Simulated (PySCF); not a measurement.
C5H9BO2.
InChI=1S/C5H9BO2/c1-2-5-3-4-7-6-8-5/h3-4H,2,6H2,1H3

Torsions of this conformer, `[CH3:1][CH2:2][C:3]1=[CH:4][CH:5]=[O+:6][BH2-:7][O:8]1`: C1–C2–C3–C4 167°.

The closed-shell ground state was solved at several levels (PySCF, density fitting, gas phase, non-relativistic). One conformer (not necessarily the lowest) at the PBE0-D3(BJ)/def2-SVP geometry, without solvent, vibrations or thermal averaging.

```json
{"level": "B3LYP/def2-SVPD", "basis functions": "238", "HOMO (eV)": "-6.82", "LUMO (eV)": "-2.32", "gap (eV)": "4.50", "dipole (D)": "4.94"}
{"level": "PBE0/pcSseg-1", "basis functions": "181", "HOMO (eV)": "-7.00", "LUMO (eV)": "-2.05", "gap (eV)": "4.95", "dipole (D)": "4.97"}
{"level": "B3LYP/pcJ-1", "basis functions": "306", "HOMO (eV)": "-6.81", "LUMO (eV)": "-2.25", "gap (eV)": "4.56", "dipole (D)": "4.99"}
```

(1) What might B3LYP/pcSseg-1 (181 basis functions) give for the same quantities?

(2) Over all these levels, which gives the widest orbital gap and which the narrowest?

(3) How much does the basis alone move the frontier levels among the 3 B3LYP rows (the withheld one included)?

(4) How far do the dipole and the HOMO energy spread over the levels?

## Answers

(1) HOMO -6.80 eV, LUMO -2.25 eV, gap 4.55 eV, dipole 4.95 D.

(2) PBE0/pcSseg-1 (global hybrid, 25 % exact exchange) has the widest, 4.95 eV, and B3LYP/def2-SVPD (global hybrid, 20 % exact exchange) the narrowest, 4.50 eV. Functional and basis both differ between the two, so the spread mixes both effects.

(3) The HOMO by 0.02 eV and the LUMO by 0.07 eV. By rising basis size (HOMO, LUMO in eV): pcSseg-1 -6.80, -2.25; def2-SVPD -6.82, -2.32; pcJ-1 -6.81, -2.25.

(4) The dipole runs from 4.94 to 4.99 D (mean 4.96 D) and the HOMO from -7.00 to -6.80 eV.

Wall time of the runs with 17 atoms in the input: B3LYP/pcSseg-1 NMR shielding, 18 s; PBE0/pcSseg-1 NMR shielding, 28 s; B3LYP/pcJ-1 indirect spin-spin coupling, 79 s; TDDFT B3LYP/def2-SVPD, 1.9 min. They ran on one thread of Arm Neoverse V2. The times give a sense of scale, and aren't a controlled comparison. The hosts were shared, so the times are rough.
